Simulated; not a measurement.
`F[SiH2][AlH][Cl]` + `CN(C)[SiH3]` → `CN([SiH3])[SiH2]F` + `[CH3][AlH][Cl]`  (redistribution)

Computed with an electronic-structure code on PBE0-D4/def2-TZVP structures; ΔE is electronic, products minus reactants. CBS: MP2 limit from def2 TZ/QZ plus the TZ coupled-cluster correction, frozen cores. Functionals use def2-TZVPP. One conformer a species, not always the lowest.

`F[SiH2][AlH][Cl]`:

Z-matrix (Å, degrees):
```
Si
Al 1 2.462
F 1 1.608 2 110.8
H 1 1.490 2 111.8 3 119.9
H 1 1.490 2 111.8 3 -119.9
Cl 2 2.098 1 118.0 3 0.1
H 2 1.581 1 124.5 3 -179.9
```

`CN(C)[SiH3]`:

Z-matrix (Å, degrees):
```
C
N 1 1.442
H 1 1.101 2 112.8
H 1 1.097 2 110.4 3 -120.2
H 1 1.092 2 110.5 3 120.8
C 2 1.442 1 113.7 3 62.5
Si 2 1.717 1 120.9 3 -94.0
H 6 1.092 2 110.5 1 176.7
H 6 1.097 2 110.4 1 57.7
H 6 1.101 2 112.8 1 -62.5
H 7 1.487 2 107.9 1 -42.4
H 7 1.487 2 107.9 1 -162.7
H 7 1.497 2 115.3 1 77.4
```

`CN([SiH3])[SiH2]F`:

Z-matrix (Å, degrees):
```
C
N 1 1.464
H 1 1.095 2 110.8
H 1 1.093 2 110.7 3 -118.9
H 1 1.095 2 112.0 3 120.7
Si 2 1.734 1 115.9 3 -48.3
Si 2 1.705 1 119.0 3 138.4
H 6 1.489 2 111.2 1 -59.2
H 6 1.489 2 109.6 1 59.4
H 6 1.483 2 108.3 1 -179.9
F 7 1.603 2 112.7 1 77.2
H 7 1.478 2 109.1 1 -164.2
H 7 1.482 2 109.0 1 -39.3
```

`[CH3][AlH][Cl]`:

```xyz
7

C     0.577   -0.556   -0.489
Al   -0.571    0.526    0.637
Cl   -1.801    1.988   -0.245
H     1.625   -0.438   -0.194
H     0.489   -0.300   -1.546
H     0.341   -1.619   -0.373
H    -0.661    0.400    2.209
```

CCSD(T)/CBS gives -168.6 kJ/mol.

**Question.** Another level gave -151.8 kJ/mol. Which?
A. ωB97X-V/def2-TZVPP
B. SCS-MP2/def2-TZVPP
C. CCSD(T)/def2-TZVPP
D. PBE0-D4/def2-TZVPP

**Answer.** D. PBE0-D4 -151.8, SCS-MP2/def2-TZVPP -172.3, ωB97X-V -159.9, CCSD(T)/def2-TZVPP -166.3 kJ/mol.

Largest T1 diagnostic among the species: 0.011.

The D4 term adds −3.1 kJ/mol with B3LYP and −1.6 kJ/mol with PBE0; it sums over pairs of atoms, weighted by their polarisabilities, and B3LYP, whose exchange is more repulsive, gets the larger term. From PBE to PBE0 (25 % exact exchange), in def2-TZVPP and without D4, ΔE moves by −6.6 kJ/mol.

B3LYP here is the variant with VWN-RPA as its local correlation; programs differ in this.

CCSD(T)/CBS has its own doubt, a few kJ/mol and more with outer-core shells, so smaller differences from it don't rank the levels.

Wall-clock times of runs on species here (7 to 13 atoms): PBE0-D4/def2-TZVPP single point (4 runs), 1.7 to 2.7 s each; wB97X-V/def2-TZVPP single point (4 runs), 4.4 to 6 s each; PBE0-D4/def2-TZVP relaxation (4 runs), 8 to 46 s each; CCSD(T)/def2-TZVPP single point (4 runs), 16 s to 2.1 min each; PBE0-D4/def2-TZVP vibrational analysis (3 runs), 51 to 97 s each. They ran on 2 to 4 threads of Intel Xeon 6975P-C or Intel Xeon Platinum 8581C (where recorded). Some hosts were shared with other jobs. The program was a development build.
